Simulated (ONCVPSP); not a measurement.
## uranium (U): excitation energies, all-electron against ONCV

* Element: uranium
* Generator: ONCVPSP 4.0.1
* Type: optimised norm-conserving Vanderbilt (ONCV)
* Functional: LDA (Perdew-Zunger)
* Relativity: scalar-relativistic
* Frozen core: [Xe] 4f14 5d10
* Valence charge: 14
* Reference configuration: 5f3 6s2 6p6 6d1 7s2
* Partial waves: 6s+7s: rc 2.20 bohr, ncon 4, nbas 7, qcut 5.6 1/bohr, 2 projectors; 6p: rc 2.65 bohr, ncon 4, nbas 8, qcut 6.3 1/bohr, 2 projectors, debl 0.5 Ha; 6d: rc 4.00 bohr, ncon 4, nbas 9, qcut 3.2 1/bohr, 2 projectors, debl 2.8 Ha; 5f: rc 1.45 bohr, ncon 4, nbas 8, qcut 14 1/bohr, 2 projectors, debl 4 Ha
* Local potential: polynomial inside 1.05 bohr (lpopt 5, dvloc0 0 Ha)
* Core correction: none

In the p channel the program set the typed energies aside and used -0.859, 0.250 Ha.

Energies are relative to the spin-unpolarised reference configuration 5f3 6s2 6p6 6d1 7s2; without spin polarisation the order of configurations can differ from experiment. Not all tests gave a result: 1 of 4 tests not solved or not reliable.

| valence configuration | charge | ΔE all-electron (eV) | error AE − PS (meV) |
| --- | --- | --- | --- |
| 5f3 6s2 6p6 6d1 7s1 | +1 | 6.931 | -4.7 |
| 5f3 6s2 6p6 6d1 7s0 | +2 | 19.277 | -16 |
| 5f4 6s2 6p6 6d0 7s2 | 0 | -0.098 | -97 |

Levels in the configuration 5f4 6s2 6p6 6d0 7s2:

```
level  all-electron (eV)  pseudo (eV)
   5f             -0.950       -0.918
   6s            -45.571      -45.502
   6p            -21.452      -21.421
   7s             -4.000       -4.002
```

Note: ghosts flagged at negative energy: s at -374.6 eV, p at -128.9 eV, d at -375.6 eV; no localised positive-energy state flagged. A true bound ghost makes a file unfit for plane-wave use.

Timing: the ONCVPSP run behind this needed 11 s of wall time on one thread (processor not recorded). Launch command: `oncvpsp.x < U.dat > U.out`.
